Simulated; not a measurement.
Numerical settings for neutral darmstadtium, [Rn] 5f14 6d9 7s1. Calculated with a radial shooting solver on a logarithmic mesh with Libxc functionals: scalar-relativistic Kohn-Sham, BLYP, spin-polarised, spherical densities, finite nucleus; open shells are filled with parallel spins first (spin-orbit coupling, left out, can overturn this in heavy ions); Fermi nuclear charge, rms radius 6.05 fm (estimated from 0.836 A^(1/3) + 0.57 fm). The defaults (mesh step 0.008 in ln r, mesh end at 40 bohr or more with all orbitals vanishing there, Anderson mixing 0.5 over 9 steps, residual threshold near 1e-9 with the energy settled to 1e-9 hartree or 1e-11 of itself, here a cap of 73 iterations) give E = -44675.915 hartree and 6d at -5.136 eV in 15 iterations. Run on one thread of a shared host, so times are rough (Arm Neoverse V2): 0.36 s of CPU time, 0.36 s wall, 15 iterations on 2440 mesh points. One setting is changed at a time: mesh step in ln r 0.2; mesh step in ln r 0.003; mesh step in ln r 0.12; mesh end (bohr) 2; mesh end (bohr) 12; residual threshold 1e-13; residual threshold 0.1; mixing 1; linear mixing, mixing 0.8; linear mixing, mixing 1; mixing history 2; iteration cap 8. Which runs fail to converge, and which converge to a wrong energy?

Answer. Not converged within the cap: mesh step in ln r 0.2; mesh step in ln r 0.12; linear mixing, mixing 0.8; linear mixing, mixing 1; iteration cap 8. Settled on a wrong energy, with an occupied level pushed above zero by the early mesh end: mesh end (bohr) 2 (+20.3 hartree). Apart from these: no run marked as converged misses the energy by more than 1 mhartree.
